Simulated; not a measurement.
Species: the curium ion Cm+. Configuration: [Rn] 5f7 7s2. Calculated with a radial shooting solver on a logarithmic mesh with Libxc functionals: Dirac Kohn-Sham, BLYP, spin-unpolarised, spherical densities, point nucleus; open shells are shared between the two j in proportion to 2j + 1.

Normalised radial functions P(r) = r R(r) (large component), r in bohr:

| r | 6s1/2 | 5f5/2 | 5f7/2 |
|---|---|---|---|
| 0.00136 | 0.0934 | 0.0000 | 0.0000 |
| 0.001858 | 0.1093 | 0.0000 | 0.0000 |
| 0.002559 | 0.1249 | 0.0000 | 0.0000 |
| 0.003496 | 0.1367 | 0.0000 | 0.0000 |
| 0.004814 | 0.1407 | 0.0000 | 0.0000 |
| 0.006576 | 0.1301 | 0.0000 | 0.0000 |
| 0.009056 | 0.0967 | 0.0001 | 0.0001 |
| 0.01237 | 0.0359 | 0.0004 | 0.0003 |
| 0.01704 | -0.0539 | 0.0013 | 0.0010 |
| 0.02328 | -0.1491 | 0.0036 | 0.0030 |
| 0.03206 | -0.2078 | 0.0101 | 0.0087 |
| 0.04379 | -0.1643 | 0.0262 | 0.0233 |
| 0.06031 | 0.0145 | 0.0643 | 0.0585 |
| 0.08239 | 0.2322 | 0.1391 | 0.1290 |
| 0.1135 | 0.2690 | 0.2663 | 0.2513 |
| 0.155 | -0.0238 | 0.4165 | 0.3995 |
| 0.2135 | -0.3800 | 0.5032 | 0.4919 |
| 0.2916 | -0.2388 | 0.3837 | 0.3879 |
| 0.4016 | 0.3678 | -0.0151 | 0.0090 |
| 0.5531 | 0.5384 | -0.5511 | -0.5161 |
| 0.7556 | -0.1526 | -0.9189 | -0.8907 |
| 1.041 | -0.9292 | -0.9527 | -0.9441 |
| 1.422 | -0.9771 | -0.7317 | -0.7413 |
| 1.958 | -0.5268 | -0.4371 | -0.4556 |
| 2.674 | -0.1612 | -0.2116 | -0.2291 |
| 3.683 | -0.0244 | -0.0778 | -0.0889 |
| 5.032 | -0.0017 | -0.0209 | -0.0257 |
| 6.929 | 0.0000 | -0.0033 | -0.0045 |
| 9.466 | 0.0000 | -0.0003 | -0.0004 |

6s1/2: eigenvalue -63.320 eV, 5 radial nodes at r = 0.0142, 0.0591, 0.152, 0.334, 0.717 bohr, <r> = 1.34 bohr, 90 % of the charge inside 1.91 bohr. 5f5/2: eigenvalue -14.901 eV, 1 radial node at r = 0.398 bohr, <r> = 1.21 bohr, 90 % of the charge inside 1.93 bohr. 5f7/2: eigenvalue -13.498 eV, 1 radial node at r = 0.404 bohr, <r> = 1.24 bohr, 90 % of the charge inside 2.00 bohr.

Timing: the calculation behind this took 0.21 s of wall time on one thread (processor not recorded).
